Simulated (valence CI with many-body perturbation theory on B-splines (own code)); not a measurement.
The numbers below are computed, except where a source is named.
## Level structure of Bh IV

Method: valence CI with perturbative core correlation (CI+MBPT): four valence electrons over a frozen Dirac-Fock core [Rn] 5f14, radial functions for each j: 9 s, 9 p, 10 d, 8 f, 5 g, 3 h, 1 i, with the one-electron correlation potential Σ1, the two-electron term Σ2, the three-electron term Σ3, Breit, model QED; selected CI, second order for the rest, scaled by the run's own slope (own B-spline code, finite nucleus).

No measured spectrum was set against this ion. As an estimate, terms of the open shell hold to 2 to 4 % of their energy, and close levels can change places; different configurations can be misplaced against each other by 1,000 to 8,000 cm⁻¹. Core correlation moves these levels by up to 16000 cm⁻¹, and in measured spectra 5 to 20 % of such shifts remained as error; rates that hang on mixing are uncertain with them. Among the levels kept, up to 290 cm⁻¹ of a level comes from second order outside the variational space, and about a tenth of that is noise between levels of different J, which matters for small intervals.

Levels 1 to 45 of 63, with energies above the lowest level, (6d3/2^4) J=0. "Leading %" is the weight of the configuration and term that name the level; weights of strongly mixed levels are sums over their largest components and can fall short. In the jj column 3d3/2^4 stands for four electrons in 3d with j = 3/2.

```tsv
No.	Configuration	Term	J	E (eV)	Leading %	Leading jj	Second component	g
1	6d4	3P	0	0.0000	53	6d3/2^4 (84 %)	32 % 6d4 5D	
2	6d3.7s	5F	1	1.050	49	6d3/2^3 7s (61 %)	15 % 6d3.7s 3D	0.604
3	6d4	5D	1	1.325	43	6d3/2^3 6d5/2 (62 %)	26 % 6d3.7s 5F	1.051
4	6d3.7s	5F	2	1.453	49	6d3/2^3 7s (69 %)	16 % 6d3.7s 3D	1.090
5	6d4	5D	2	2.017	48	6d3/2^3 6d5/2 (55 %)	14 % 6d3.7s 5F	1.264
6	6d4	3F	4	2.366	33	6d3/2^3 6d5/2 (80 %)	20 % 6d4 5D	1.175
7	6d4	5D	3	2.373	34	6d3/2^3 6d5/2 (53 %)	20 % 6d4 3F	1.226
8	6d3.7s	5F	3	2.563	73	6d3/2^2 6d5/2 7s (70 %)	9 % 6d4 5D	1.255
9	6d3.7s	5F	2	2.747	23	6d3/2^2 6d5/2 7s (51 %)	21 % 6d4 5D	1.291
10	6d4	5D	0	2.864	57	6d3/2^2 6d5/2^2 (62 %)	16 % 6d3.7s 3P	
11	6d3.7s	3P	1	2.950	25	6d3/2^2 6d5/2 7s (56 %)	24 % 6d4 5D	1.532
12	6d4	3F	2	3.051	29	6d3/2^2 6d5/2^2 (46 %)	16 % 6d2.7s2 3F	0.949
13	6d3.7s	5F	4	3.187	66	6d3/2^2 6d5/2 7s (63 %)	19 % 6d3.7s 3G	1.251
14	6d4	5D	3	3.458	33	6d3/2^2 6d5/2^2 (56 %)	25 % 6d4 3G	1.078
15	6d2.7s2	3F	2	3.484	34	6d3/2^2 7s^2 (41 %)	18 % 6d3.7s 5P	1.055
16	6d3.7s	5F	5	3.549	43	6d3/2^2 6d5/2 7s (69 %)	38 % 6d3.7s 3G	1.262
17	6d4	3H	4	3.570	44	6d3/2^2 6d5/2^2 (76 %)	29 % 6d4 5D	1.067
18	6d3.7s	5P	1	3.760	46	6d3/2^2 6d5/2 7s (57 %)	18 % 6d4 3P	1.850
19	6d3.7s	3H	4	4.050	24	6d3/2^2 6d5/2 7s (55 %)	17 % 6d3.7s 1G	1.061
20	6d4	3P	2	4.118	26	6d3/2^2 6d5/2^2 (42 %)	26 % 6d4 3D	1.262
21	6d4	3H	5	4.169	69	6d3/2^2 6d5/2^2 (89 %)	21 % 6d4 3G	1.070
22	6d4	3F	3	4.251	19	6d3/2^2 6d5/2^2 (33 %)	16 % 6d4 1F	1.147
23	6d4	3H	6	4.483	59	6d3/2^2 6d5/2^2 (89 %)	35 % 6d4 1I	1.108
24	6d3.7s	3P	0	4.550	37	6d3/2^2 6d5/2^2 (24 %)	25 % 6d2.7s2 3P	
25	6d3.7s	3F	2	4.628	29	6d3/2^2 6d5/2 7s (26 %)	21 % 6d4 3P	1.114
26	6d3.7s	5P	3	4.671	51	6d3/2^2 6d5/2 7s (44 %)	11 % 6d3.7s 3G	1.395
27	6d3.7s	1G	4	4.752	25	6d3/2 6d5/2^2 7s (40 %)	17 % 6d4 3G	1.086
28	6d3.7s	5P	3	4.835	28	6d3/2 6d5/2^2 7s (42 %)	21 % 6d3.7s 3G	1.202
29	6d3.7s	3D	1	4.891	20	6d3/2 6d5/2^2 7s (31 %)	20 % 6d3.7s 1P	1.171
30	6d4	1G	4	5.069	27	6d3/2^2 6d5/2^2 (47 %)	19 % 6d4 3G	1.130
31	6d3.7s	5P	2	5.128	35	6d3/2 6d5/2^2 7s (40 %)	13 % 6d4 3P	1.389
32	6d3.7s	5F	5	5.138	44	6d3/2 6d5/2^2 7s (56 %)	34 % 6d3.7s 3H	1.220
33	6d4	3G	3	5.249	38	6d3/2^2 6d5/2^2 (48 %)	16 % 6d3.7s 3G	0.948
34	6d3.7s	3D	1	5.290	22	6d3/2 6d5/2^2 7s (61 %)	21 % 6d4 3P	1.363
35	6d3.7s	3P	0	5.317	38	6d3/2^2 6d5/2 7s (36 %)	24 % 6d4 1S	
36	6d3.7s	3H	4	5.396	22	6d3/2 6d5/2^3 (28 %)	16 % 6d4 5D	1.075
37	6d2.7s2	3F	3	5.598	26	6d3/2 6d5/2^2 7s (43 %)	25 % 6d3.7s 3F	1.088
38	6d4	3F	2	5.787	39	6d3/2 6d5/2^3 (32 %)	11 % 6d2.7s2 3F	0.889
39	6d4	3D	1	5.794	63	6d3/2^2 6d5/2^2 (32 %)	18 % 6d3.7s 3P	0.772
40	6d3.7s	3D	3	5.808	30	6d3/2 6d5/2^2 7s (34 %)	23 % 6d4 1F	1.144
41	6d4	3F	4	5.852	31	6d3/2 6d5/2^2 7s (35 %)	22 % 6d3.7s 3F	1.182
42	6d3.7s	3H	6	5.993	62	6d3/2 6d5/2^2 7s (62 %)	32 % 6d4 1I	1.113
43	6d4	1D	2	6.268	20	6d5/2^3 7s (26 %)	15 % 6d2.7s2 3P	1.158
44	6d4	3G	5	6.390	52	6d3/2 6d5/2^3 (80 %)	29 % 6d4 3H	1.122
45	6d3.7s	3G	4	6.401	15	6d3/2 6d5/2^2 7s (43 %)	14 % 6d3.7s 3H	1.078
```

The ionisation energy to 6d3 4F_3/2 of the next ion comes out as 37.555 eV (NIST: 37.3 ± 0.5 eV (semi-empirical)). All 63 levels together are meant to be complete up to 8.093 eV.

Run time: the calculation behind this took 6.6 min (wall time) on one thread of Intel Xeon at 2.3 GHz. The host was shared with other jobs, which can slow a run.
